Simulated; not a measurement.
Og I, 118 electrons, occupied as [Rn] 5f14 6d10 7s2 7p5 6f1 (a chosen configuration; the ground configuration is not known). Method: Dirac Kohn-Sham, PBE, spin-unpolarised, spherical densities, finite nucleus; open shells fill j = l - 1/2 first; Fermi nuclear charge, rms radius 6.14 fm (estimated from 0.836 A^(1/3) + 0.57 fm); computed with a radial shooting solver on a logarithmic mesh with Libxc functionals.

Spin-orbit splittings of the eigenvalues, e(l+1/2) - e(l-1/2), with zeta = 2 splitting/(2l+1) and mean radii in bohr:

shell  occ.  splitting (eV)   zeta (eV)  <r> j=l-1/2  <r> j=l+1/2
2p        6           14770        9850      0.02738      0.04195
3p        6            3606        2404      0.08867       0.1147
3d       10           569.7       227.9      0.09740       0.1042
4p        6            1046       697.3       0.2025       0.2492
4d       10           157.8       63.13       0.2400       0.2518
4f       14           47.23       13.49       0.2306       0.2361
5p        6           311.2       207.5       0.4112       0.4998
5d       10           42.11       16.84       0.5221       0.5467
5f       14           9.791       2.798       0.6061       0.6202
6p        6           74.40       49.60       0.8451        1.055
6d       10           6.962       2.785        1.261        1.341
6f        1       0.0003196  0.00009131        16.86        16.87
7p        5               ?           ?        2.053        2.782
7d        0          0.2461     0.09845        5.190        5.703

Estimate the 7p splitting.

Answer. 9.874 eV (zeta = 6.583 eV).

Timing: the run behind this took 0.3 s of wall time on one thread (processor not recorded).
